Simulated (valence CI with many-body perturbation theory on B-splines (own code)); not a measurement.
**Ts CIII in brief**

Calculated by relativistic CI+MBPT: five valence electrons over a frozen Dirac-Fock core [Ne], radial functions for each j: 11 s, 11 p, 10 d, 8 f, 5 g, 2 h, with the one-electron correlation potential Σ1, the two-electron term Σ2, the three-electron term Σ3, Breit, model QED; selected CI, second order for the rest, scaled by the run's own slope (own B-spline code, finite nucleus).

No measured spectrum was set against this ion. As an estimate, large intervals hold to a few tenths of a per cent, small ones and those within an open d or f shell to about a per cent. Among the levels kept, up to 4300 cm⁻¹ of a level comes from second order outside the variational space, and about a tenth of that is noise between levels of different J, which matters for small intervals. The start configuration was taken from a lighter ion of the sequence.

Levels are named by their leading jj configuration (3d3/2^4 stands for four electrons in 3d with j = 3/2), which in mixed levels can hold well under half, so a name can repeat and another be missing.

Rates and lifetimes use the calculated energies. Strong lines usually hold to 10 to 20 %, long lifetimes can be off by a factor of two.

(1) What is the ground level?

(2) Where does the other parity begin?

(3) How well does LS coupling describe the low levels?

(4) Name the longest-lived excited levels whose lifetime is computed, and their main decay.

(5) What is the ionisation energy?

Answers

(1) (3s^2 3p1/2^2 3p3/2) J=3/2, composition 50 % 3s²3p³ ²P° + 28 % 3s²3p³ ²D° + 23 % 3s²3p³ ⁴S°, g = 1.299.

(2) At (3s^2 3p1/2^2 3d3/2) J=3/2, 420.1 eV.

(3) Among the lowest 20 levels the leading LS term, summed over configurations, holds 51 % on average. For single configurations the figures are 49 % in LS and 93 % in jj coupling. Terms mix most in the J = 3/2 level at 4256.0 eV, where the leading one holds 28 %.

(4) (3s^2 3p1/2^2 3d3/2) J=3/2 at 420.1 eV lives 27.3 ps, mostly by E1 to (3s^2 3p1/2^2 3p3/2) J=3/2; (3s^2 3p1/2 3p3/2 3d5/2) J=9/2 at 4930.4 eV lives 20.0 ps, mostly by E2 to (3s^2 3p1/2^2 3d5/2) J=5/2; (3s^2 3p1/2 3p3/2 3d3/2) J=7/2 at 4264.5 eV lives 15.9 ps, mostly by E2 to (3s^2 3p1/2^2 3d3/2) J=3/2.

(5) 17837 eV.

The calculation behind this took 3.9 min on one thread of Intel Xeon Platinum 8259CL (Skylake/Cascade Lake). The host was shared with other jobs, which can slow a run.
